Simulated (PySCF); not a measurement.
Geometry (Å), atoms numbered from 1 in this order:
```xyz
17

W     0.001    0.001   -0.526
C     0.001   -0.695    1.797
C    -0.014    0.690    1.799
H    -0.920   -1.259    1.966
H     0.933   -1.238    1.973
H     0.906    1.252    1.976
H    -0.946    1.235    1.971
C    -0.009    0.004   -2.545
O    -0.020    0.004   -3.692
C     2.061    0.008   -0.485
O     3.206    0.011   -0.463
C    -2.060   -0.008   -0.484
O    -3.205   -0.012   -0.461
C    -0.001    2.064   -0.643
O     0.001    3.204   -0.731
C     0.014   -2.061   -0.650
O     0.024   -3.200   -0.741
```

Geometry: PBE0-D3(BJ)/def2-SVP; GIAO absolute shieldings from PySCF 2.14, gas phase, scalar relativity only through the core potential, averaged over equivalent atoms.

At PBE0/pcSseg-1 (def2-TZVP on W) (264 basis functions, 120 s wall time on 1 thread of an Arm Neoverse V1, shared host):
| atoms | σ (ppm) |
| --- | --- |
| C8 | -36.5 |
| C10/C12/C14/C16 | -31.7 |
| C2/C3 | 118.5 |
| H4/H5/H6/H7 | 27.68 |
| O9 | -92.0 |
| O11/O13/O15/O17 | -84.3 |

Problem. Predict the values at KT2/pcSseg-1 (def2-TZVP on W) on the same geometry.

Solution. 
```
          atoms  σ at KT2/pcSseg-1 (def2-TZVP on W)  change
             C8                               -15.0   +21.5
C10/C12/C14/C16                                -9.7   +22.0
          C2/C3                               120.9    +2.4
    H4/H5/H6/H7                               27.57   -0.11
             O9                               -73.2   +18.8
O11/O13/O15/O17                               -66.2   +18.1
```

The largest change is at C10/C12/C14/C16 (carbon bonded to O, W). Cost: 264 basis functions, 100 s wall time on 1 thread of an Arm Neoverse V1, shared host. The order of the carbon signals is the same at both levels.

W is described by an effective core potential, so it has no shielding of its own here; spin–orbit effects on the atoms bonded to it, which can be large, are absent, and the values of these neighbours are rough. The averaged O atoms aren't alike in the static structure (σ from -92 to -77 ppm); the average presumes fast exchange among these sites.
